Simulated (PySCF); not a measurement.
C₂H₄BFO₂, SMILES O[C@@H]1COB1F. The structure is a stationary point at PBE0-D3(BJ)/def2-SVP. The structure was generated by enumeration; whether it is a known compound was not checked. Other conformers were not sampled.

Question: Give the equilibrium geometry at PBE0-D3(BJ)/def2-SVP (PySCF confirms it by a frequency run) as Cartesian coordinates in Å. (Estimate from the structure and the level; the computed values follow.)

Answer: This is not unique; one that fits is 
```xyz
10

O      1.6502    -1.1590    -0.0457
C      0.3741    -0.7552     0.3435
C     -0.8265    -0.9731    -0.6104
O     -1.3009     0.3970    -0.4890
B     -0.2121     0.7248     0.2515
F      0.1031     1.9377     0.6539
H      2.0184    -0.5112    -0.6530
H      0.1633    -1.2143     1.3243
H     -0.5222    -1.1911    -1.6459
H     -1.6065    -1.6802    -0.2889
```
Charge 0, spin multiplicity 1.
